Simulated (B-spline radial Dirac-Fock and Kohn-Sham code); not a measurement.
# The M5-N45N45 Auger spectrum of Bk²⁸⁺

System: Bk²⁸⁺, [Xe] 4f14 5d1.

The computed values come from a B-spline atomic structure program: relaxed Dirac-Fock hole states (ΔSCF) with Breit and QED corrections and a finite nucleus. The two-hole levels come from diagonalising the Coulomb interaction among the jj configurations; intensities are independent-particle Coulomb rates. Kinetic energies are from the vacuum level. Correlation and solid-state effects are left out. Open outer shells are spectators and are not coupled to the holes.

| kinetic energy (eV) | J | leading jj holes (weight) | leading LS term (weight) | intensity (%) |
| --- | --- | --- | --- | --- |
| 1414.9 | 0 | N4N4 (0.99) | ³P0 (0.52) | 0.2 |
| 1427.9 | 2 | N4N4 (1.00) | ³F2 (0.62) | 0.5 |
| 1480.8 | 4 | N4N5 (1.00) | ¹G4 (0.85) | 21.4 |
| 1481.6 | 1 | N4N5 (1.00) | ³P1 (1.00) | 6.4 |
| 1483.9 | 2 | N4N5 (1.00) | ³P2 (0.51) | 9.9 |
| 1489.0 | 3 | N4N5 (1.00) | ³F3 (1.00) | 10.4 |
| 1530.4 | 0 | N5N5 (0.99) | ¹S0 (0.52) | 5.6 |
| 1541.4 | 2 | N5N5 (1.00) | ¹D2 (0.49) | 18.9 |
| 1546.0 | 4 | N5N5 (1.00) | ³F4 (0.85) | 26.7 |

The strongest line, by its leading LS label ³F4, lies at 1546.0 eV. The mean weight of the leading component is 1.00 in jj and 0.71 in LS coupling, so jj labels describe these levels better.
